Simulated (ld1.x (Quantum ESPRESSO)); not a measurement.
## Pseudopotential generation for Ac: TM, PBE, scalar-relativistic.

- Element: actinium (Ac)
- Generator: ld1.x (Quantum ESPRESSO) 7.5
- Type: norm-conserving Troullier–Martins (Kleinman–Bylander form)
- Functional: PBE
- Relativity: scalar-relativistic
- Frozen core: [Xe] 4f14 5d10
- Valence charge: 11
- Reference configuration: 5f0 6s2 6p6 6d1 7s1.5 7p0.5
- Partial waves: 6s (bound): rc 1.55 bohr; 6p (bound): rc 2.75 bohr; 6d (bound): rc 4.20 bohr; 5f (bound, empty): rc 1.90 bohr
- Local potential: all-electron potential smoothed inside 1.80 bohr (lloc = -2)
- Core correction: none

Occupied shells without a wave of their own: 7p, 7s. They enter only through the test configuration that unscreens the potential.

All-electron outer shells of the reference configuration (PBE, scalar-relativistic, ld1.x):

```tsv
shell	level (eV)	outermost node (bohr)	outermost maximum (bohr)
5p	-175.81	0.43	0.75
5d	-80.80	0.45	0.86
6s	-41.26	0.84	1.45
6p	-20.78	0.95	1.75
7s	-4.34	1.90	3.71
6d	-2.74	1.17	2.62
7p	-1.49	2.39	5.20
5f	-0.58	0.47	1.27
```

(1) Estimate the cutoffs (Ry, on a coarse ladder) from which the occupation-weighted sum of valence levels, in a spherical-Bessel basis at the reference potential, stays within 10 and 1 mRy of its value at 400 Ry.

(2) Does the potential have ghost states?

(3) Which valence shell sets the plane-wave cutoff?

## Answers

(1) 45 Ry and 80 Ry.

(2) No extra level below or beside the all-electron valence levels (s, p, d, f tested).

(3) 6s: its level needs 70 Ry to come within 1 mRy, against 40 Ry for 7s.

Its largest configuration-test error is -325 meV (5f0 6s2 6p6 6d1 7s0 7p0). 1 of 7 tests not solved or not reliable. Not counted: 5f1 6s2 6p6 6d0 7s2 7p0 (solver errors, printed error -1250 eV).

Time and hardware: the run behind this took 8.7 s of wall time on one thread (processor not recorded).
